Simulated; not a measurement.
Input (RI-MP2/def2-TZVPPD):
A basis named .json is the Basis Set Exchange file of that set.

Input:
```yaml
crystal:
  periodic: [false, false, false]
  atoms:
    - {symbol: Tl, position_ang: [-0.00000000, -0.00000000, -1.35233612]}
    - {symbol: I, position_ang: [0.00000000, 0.00000000, 2.06677785]}
basis:
  gaussian:
    orbitals: def2-TZVPPD.json
    fitting: {mean_field: def2-universal-jkfit, correlation: def2-TZVPPD-RIFIT.json}
total_charge: 1
magnetization: {spin_polarized: true, initial_magnetization: 1}
correlation: {method: mp2, electrons: outside_noble_gas}
```

End of the output:

```
integrals: 0.05 GiB planned
469 factors; integrals over basis functions are off by at most 5.5e-1 eV
400 factors; integrals over basis functions are off by at most 5.5e-1 eV
mean field: 0.30 GiB planned
mean field evaluation 1: about -12730.6400 eV, gradient 1.8e1 eV
mean field evaluation 2: about -12733.5709 eV, gradient 1.3e1 eV
mean field evaluation 4: about -12734.4887 eV, gradient 1.3e0 eV
mean field evaluation 8: about -12734.5227 eV, gradient 8.5e-7 eV
mean field evaluation 16: about -12734.8455 eV, gradient 1.1e-1 eV
mean field evaluation 32: about -12734.8465 eV, gradient 1.4e-2 eV
mean field -12734.84652317 eV, -467.9969777373 hartree, gradient 2.3e-6 eV, S^2 0.760361; 10 other end points of the search recorded, 0 dependent functions left out
18 core orbitals not correlated, not the lowest: weight in the atoms' cores, before any rotation towards them, 0.839 or more for the frozen orbitals, at most 0.161 for the correlated occupied ones
reference -12734.84652317 eV, -467.9969777373 hartree; 5, 4 occupied and 92, 93 virtual orbitals, 400 factors
second order -3.76690378 eV of doubles, -0.00000000 eV of singles
Total energy: -12738.61342695 eV, -468.1354088980 hartree
```
